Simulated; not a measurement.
`CBBN` + `OC[SiH2]F` → `NBOC[SiH2]F` + `BC`  (cleavage of the B–B bond)

Calculated with an electronic-structure code (gas phase, PBE0-D4/def2-TZVP geometries, no zero-point term in ΔE). CCSD(T)/CBS is the MP2 limit (def2-TZVPP, def2-QZVPP) plus CCSD(T) − MP2 in def2-TZVPP, frozen cores. This one scheme is used for every species. Each species was taken in one conformer, which may not be the lowest.

| level | ΔE (kJ/mol) |
| --- | --- |
| MP2/def2-QZVPP | -148.8 |
| SCS-MP2/def2-QZVPP | -148.8 |

**Question.** What does CCSD(T)/CBS give? (An estimate is asked.)

**Answer.** The calculation gave: -142.1 kJ/mol. The listed levels differ from it by -6.7, -6.7 kJ/mol.

Largest T1 diagnostic among the species: 0.012.

In def2-TZVPP, CCSD(T) changes the Hartree–Fock value by +14.4 kJ/mol (the triples alone add +0.8 kJ/mol) and MP2 changes it by +8.6 kJ/mol. From PBE to PBE0 (25 % exact exchange), in def2-TZVPP and without D4, ΔE moves by −6.5 kJ/mol.

CCSD(T)/CBS has its own doubt, a few kJ/mol and more with outer-core shells, so smaller differences from it don't rank the levels.

Wall times of runs on species here: PBE0-D4/def2-TZVP vibrational analysis (3 runs), 38 s to 2.2 min each. They ran on 2 threads of Arm Neoverse V1 or Arm Neoverse V2 (where recorded). Some shared hosts; development build.
